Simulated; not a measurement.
Sm23+, configuration [Ar] 3d10 4s1.5 4p6 4d3 5s0.5 (fractional occupations, a model configuration). Method: scalar-relativistic Kohn-Sham, LDA (Slater exchange, Perdew-Zunger correlation), spin-polarised, spherical densities, finite nucleus; open shells are filled with parallel spins first (spin-orbit coupling, left out, can overturn this in heavy ions); Fermi nuclear charge, rms radius 5.0819 fm; computed with a radial shooting solver on a logarithmic mesh with Libxc functionals.

Radial electron density D(r) = 4 pi r^2 rho(r):

```
   r/bohr * D(r) (the largest magnitude, 108, reaches the edge; | marks zero)
 0.002982 |         *
 0.003389 |           *
 0.003852 |             *
 0.004413 |                *
 0.005016 |                   *
 0.005701 |                      *
 0.006531 |                         *
 0.007423 |                            *
 0.008437 |                                *
 0.009589 |                                   *
  0.01099 |                                     *
  0.01249 |                                       *
  0.01419 |                                        *
  0.01626 |                                         *
  0.01848 |                                        *
    0.021 |                                       *
  0.02387 |                                      *
  0.02735 |                                    *
  0.03108 |                                    *
  0.03533 |                                     *
  0.04047 |                                        *
    0.046 |                                            *
  0.05228 |                                                *
  0.05942 |                                                    *
  0.06808 |                                                      *
  0.07737 |                                                     *
  0.08794 |                                                  *
   0.1007 |                                            *
   0.1145 |                                        *
   0.1301 |                                       *
   0.1479 |                                         *
   0.1695 |                                            *
   0.1926 |                                              *
   0.2189 |                                             *
   0.2508 |                                      *
    0.285 |                             *
    0.324 |                     *
   0.3682 |                *
   0.4218 |              *
   0.4794 |              *
   0.5449 |             *
   0.6243 |          *
   0.7096 |       *
   0.8064 |   *
   0.9166 | *
     1.05 |*
    1.193 *
    1.356 *
    1.554 *
    1.766 *
    2.007 *
    2.282 *
```

D(r) has 4 maxima, at r = 0.0159, 0.0697, 0.197, 0.476 bohr, and minima at 0.0301, 0.129, 0.436 bohr, inside which lie 1.93, 11.06, 29.69 electrons.

The run behind this needed 0.24 s on one thread of Arm Neoverse N1. The host was shared with other jobs.
